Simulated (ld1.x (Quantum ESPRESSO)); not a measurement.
## Building the TM potential for curium (Cm) (PBEsol, scalar-relativistic).

```json
{"Element": "curium", "Generator": "ld1.x (Quantum ESPRESSO) 7.5", "Type": "norm-conserving Troullier–Martins (Kleinman–Bylander form)", "Functional": "PBEsol", "Relativity": "scalar-relativistic", "Frozen core": "[Xe] 4f14 5d10 5f7", "Valence charge": "11", "Reference configuration": "6s2 6p6 6d1 7s1 7p0 (charge +1)", "Partial waves": "6s (bound): rc 1.80 bohr; 6p (bound): rc 2.15 bohr; 6d (bound): rc 2.80 bohr", "Local potential": "the d channel", "Core correction": "Bessel-smoothed model core, default radius (core density twice the valence density)"}
```

Occupied shells without a wave of their own: 7s. They enter only through the test configuration that unscreens the potential, and ld1.x also counts them in the model core charge.

* Cutoffs needed: 50 Ry and 80 Ry (the cutoffs (Ry, on a coarse ladder) from which the occupation-weighted sum of valence levels, in a spherical-Bessel basis at the reference potential, stays within 10 and 1 mRy of its value at 400 Ry)
* Ghost test: no extra level below or beside the all-electron valence levels (s, p, d, f tested) (spherical-Bessel basis up to 400 Ry, 20 bohr box)
* Largest excitation error: -3248 meV (all-electron minus pseudo) for 6s2 6p6 6d0 7s0 7p0, out of 7 test configurations

The potential misses its own reference levels by up to 1.5 eV, so it is not fit for use. ld1.x takes every shell without a wave as core, so the model core holds the 7s electrons as well and exchange and correlation see them twice. This cancels in the reference configuration, but the file is broken for other ones, and its errors say nothing about a proper core correction.

Time and hardware: the run behind this took 5.2 s of wall time on one thread (processor not recorded).
